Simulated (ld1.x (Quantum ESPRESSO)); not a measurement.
## cerium: PAW pseudisation with LDA (PZ), fully relativistic reference atom.

| Property | Result |
| --- | --- |
| Element | cerium (Ce) |
| Generator | ld1.x (Quantum ESPRESSO) 7.5 |
| Type | PAW |
| Functional | LDA (PZ) |
| Relativity | fully relativistic |
| Frozen core | [Kr] 4d10 |
| Valence charge | 12 |
| Reference configuration | 4f1 5s2 5p6 5d1 6s1 6p0 (charge +1) |
| Partial waves | 5s (bound): rcut 2.80, rcutus 3.30 bohr; 6s (bound): rcut 2.80, rcutus 3.30 bohr; 5p (bound): rcut 2.74, rcutus 3.14 bohr; 6p (bound, empty): rcut 2.74, rcutus 3.14 bohr; 5d (bound): rcut 2.86, rcutus 3.36 bohr; 5d channel at -0.25 Ry: rcut 2.86, rcutus 3.36 bohr; 4f (bound): rcut 1.86, rcutus 2.36 bohr; 4f channel at 0.9 Ry: rcut 1.86, rcutus 2.36 bohr |
| Local potential | all-electron potential smoothed inside 1.92 bohr (lloc = -2) |
| Core correction | Bessel-smoothed model core inside 1.60 bohr |
| Augmentation charge | BESSEL, radius 1.76 bohr |

Open shells are filled in proportion to 2j + 1 (rel_dist='average').

All-electron outer shells of the reference configuration (LDA (PZ), scalar-relativistic, ld1.x):

| shell | level (eV) | outermost node (bohr) | outermost maximum (bohr) |
| --- | --- | --- | --- |
| 4p | -216.63 | 0.33 | 0.62 |
| 4d | -116.44 | 0.31 | 0.66 |
| 5s | -46.70 | 0.75 | 1.37 |
| 5p | -29.25 | 0.81 | 1.53 |
| 4f | -11.59 | – | 0.71 |
| 5d | -8.75 | 0.92 | 2.15 |
| 6s | -8.75 | 1.80 | 3.50 |
| 6p | -5.62 | 2.12 | 4.38 |

What the tests gave:

```json
{
 "Configuration tests": "test run stopped at test 1 of 7 (negative rho)"
}
```

The ghost test of this file was not conclusive.

Generation and tests took about 2.8 s on one core of a shared server CPU.
